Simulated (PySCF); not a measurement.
Several orderings of computed values.

All species are isolated and taken at one optimised geometry, non-relativistic unless stated; the electronic structure was computed with PySCF and density fitting.

Dipoles, sizes and rotational constants follow the conformer. The torsions of the flexible species, by atom-mapped SMILES:
- `[CH2:1]=[C:2]=[CH:3][C:4]([CH3:5])([CH3:6])[CH3:7]`: C2–C3–C4–C5 -120°
- `[F:1][CH:2]([F:3])[C:4]1=[CH:5][CH:6]=[CH:7][CH2:8][CH2:9]1`: F1–C2–C4–C5 115°
- `[CH:1]#[C:2][Si@@H:3]([O:4][SiH3:5])[SiH2:6][C:7]#[C:8][CH3:9]`: C2–Si3–O4–Si5 82°, C2–Si3–Si6–C7 -162°
- `[CH2:1]=[CH:2]/[CH:3]=[N:4]\[N:5]=[C:6](\[CH3:7])[CH2:8][CH3:9]`: C1–C2–C3–N4 178°, C3–N4–N5–C6 -105°, N5–C6–C8–C9 105°
- `[CH:1]#[C:2][Si@@H:3]([CH3:4])[Si@@H:5]([C:6]#[CH:7])[O:8][SiH3:9]`: C2–Si3–Si5–C6 -4°, Si3–Si5–O8–Si9 -103°
- `[CH2:1]=[CH:2][CH2:3]/[CH:4]=[CH:5]\[CH2:6][CH3:7]`: C1–C2–C3–C4 119°, C2–C3–C4–C5 -119°, C4–C5–C6–C7 113°
- `[CH3:1][CH2:2][CH2:3][N:4]([CH3:5])[SiH2:6][N:7]([CH3:8])[CH3:9]`: C1–C2–C3–N4 -174°, C2–C3–N4–C5 -70°, C3–N4–Si6–N7 49°, N4–Si6–N7–C8 -161°
- `[CH2:1]=[C:2](/[CH:3]=[CH:4]/[CH3:5])[CH2:6][CH3:7]`: C1–C2–C3–C4 -178°, C1–C2–C6–C7 -99°

The conformers of `CCCCN1CCCC1` and `C=CN1CCC(CC)=N1` aren't listed.

Task: Rank by dipole moment, lowest first (PBE0/pcSseg-1 at GFN2-xTB geometries).
A. `C#C[Si@@H](C)[Si@@H](C#C)O[SiH3]`
B. `C=C=CC(C)(C)C`
C. `C([Si@@H](O[SiH3])[SiH2]C#CC)#C`
D. `C=C/C=N\N=C(\C)CC`
E. `FC(F)C1=CC=CCC1`

Result: B (0.41 D), A (0.58 D), C (1.21 D), D (2.21 D), E (2.56 D).

Task: Rank by HOMO–LUMO gap, lowest first (PBE0/pcSseg-1 at GFN2-xTB geometries).
A. `C=C=CC(C)(C)C`
B. `C=CC/C=C\CC`
C. `CCCN(C)[SiH2]N(C)C`
D. `CCCCN1CCCC1`
E. `C1CC(C(F)F)=CC=C1`
F. `C=C/C=N\N=C(\C)CC`
G. `C/C=C/C(CC)=C`
H. `C#C[Si@@H](C)[Si@@H](C#C)O[SiH3]`

Result: F (5.20 eV), E (5.42 eV), G (5.86 eV), H (6.67 eV), B (7.24 eV), C (7.35 eV), D (7.53 eV), A (7.68 eV).

Task: Rank by smallest rotational constant, highest first (GFN2-xTB).
A. `C=C(/C=C/C)CC`
B. `C=C/C=N\N=C(\C)CC`
C. `C#C[Si@@H](C)[Si@@H](C#C)O[SiH3]`
D. `C=CC/C=C\CC`
E. `CCCN(C)[SiH2]N(C)C`
F. `C=C=CC(C)(C)C`

Result: F (1.610 GHz), A (1.248 GHz), D (1.156 GHz), B (0.790 GHz), E (0.672 GHz), C (0.501 GHz).

Task: By how much do the two ends of that ranking differ?

Result: By 1.109 GHz, between `C=C=CC(C)(C)C` and `C#C[Si@@H](C)[Si@@H](C#C)O[SiH3]`.

Task: Rank by HOMO energy, lowest first (PBE0/pcSseg-1 at GFN2-xTB geometries).
A. `C(C1CCC=CC=1)(F)F`
B. `CCCN(C)[SiH2]N(C)C`
C. `C(/C=N\N=C(/CC)C)=C`
D. `C=CC/C=C\CC`
E. `C#C[Si@@H](O[SiH3])[SiH2]C#CC`
F. `C=C=CC(C)(C)C`
G. `C#C[Si@@H](C)[Si@@H](C#C)O[SiH3]`
H. `C=CN1CCC(CC)=N1`

Result: G (-7.61 eV), E (-7.43 eV), F (-7.24 eV), D (-7.03 eV), A (-6.60 eV), C (-6.32 eV), B (-6.14 eV), H (-5.29 eV).

Cost: 10 timed runs behind this (PBE0/pcSseg-1 NMR shielding; inputs of 17 to 27 atoms) needed 25 to 92 s of wall time each (median 47 s), on one thread of various Arm Neoverse and Intel Xeon processors (where recorded). Some hosts were shared with other jobs, which can slow a run.
